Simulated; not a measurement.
Dispersion coefficients C6 (hartree bohr^6) between ground-configuration atoms and ions, from the Casimir-Polder integral (3/pi) of alpha_A(iw) alpha_B(iw). Method: scalar-relativistic Kohn-Sham, LDA (Slater exchange, VWN5 correlation), spin-polarised, spherical densities, finite nucleus; open shells are filled with parallel spins first (spin-orbit coupling, left out, can overturn this in heavy ions); Fermi nuclear charge, rms radius of each element as measured or else 0.836 A^(1/3) + 0.57 fm; computed with a radial shooting solver on a logarithmic mesh with Libxc functionals. Response by self-consistent Sternheimer equations with the Hartree and adiabatic LDA kernel, the relativistic mass of each level held fixed and spin-orbit coupling left out. For heavy and open-shell atoms this level of theory can miss by tens of per cent.

\begin{tabular}{lrrrrr}
C6 & Bh+ & Sc3+ & Ir+ & Sr+ & Ir \\ \hline
Bh+ & 337.0 &  &  &  &  \\
Sc3+ & 39.05 & 5.730 &  &  &  \\
Ir+ & 255.5 & 29.91 & 193.9 &  &  \\
Sr+ & 416.7 & 39.48 & 315.3 & 666.7 &  \\
Ir & 402.2 & 43.50 & 304.5 & 535.3 & 491.1 \\
\end{tabular}

Static polarisabilities (bohr^3): Bh+ ([Rn] 5f14 6d4 7s2) 31.19, Sc3+ ([Ar]) 2.162, Ir+ ([Xe] 4f14 5d7 6s1) 23.74, Sr+ ([Kr] 5s1) 80.97, Ir ([Xe] 4f14 5d7 6s2) 45.32. The combination rule 2 Ca Cb / ((alpha_b/alpha_a) Ca + (alpha_a/alpha_b) Cb) gives 303.5 for Ir+-Ir, against 304.5 from the integral.

Timing: 5 timed runs behind this took 0.37 to 1.9 s of wall time each (median 1.4 s), on one thread (processor not recorded).
